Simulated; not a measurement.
input.yaml

```yaml
crystal:
  periodic: [false, false, false]
  atoms:
    - { symbol: W, position_ang: [0.010329, 0.034703, -0.129068] }
    - { symbol: Cl, position_ang: [0.826535, 0.154761, 3.358826] }
    - { symbol: F, position_ang: [1.82282, 0.160166, 0.055083] }
    - { symbol: F, position_ang: [-0.086126, 1.904731, -0.342878] }
    - { symbol: F, position_ang: [-1.636156, 0.031966, 0.65227] }
    - { symbol: F, position_ang: [0.12799, -1.827371, 0.150875] }
    - { symbol: H, position_ang: [-0.269731, -0.194327, -1.753445] }
    - { symbol: O, position_ang: [-0.612497, -0.066963, 4.086811] }
    - { symbol: H, position_ang: [-0.697565, -0.998765, 4.238627] }
magnetization:
  spin_polarized: true
  initial_magnetization: 1
basis:
  gaussian: { orbitals: def2-SVP }
hamiltonian:
  xc: hf
relax:
  f_tol: 0.03
  max_steps: 50
```

Run as:

```bash
$ dft run input.yaml --threads 4 --pin off --max-ram 5120MiB --backend cpu --events-out ev --progress --plain --runs-dir out
```

Hardware: 4 threads of Arm Neoverse V1, on a shared host.

Question: Roughly how long does this run take, and how much memory?

Answer: 110 s, with a peak of 0.47 GiB, for 30 ionic steps.
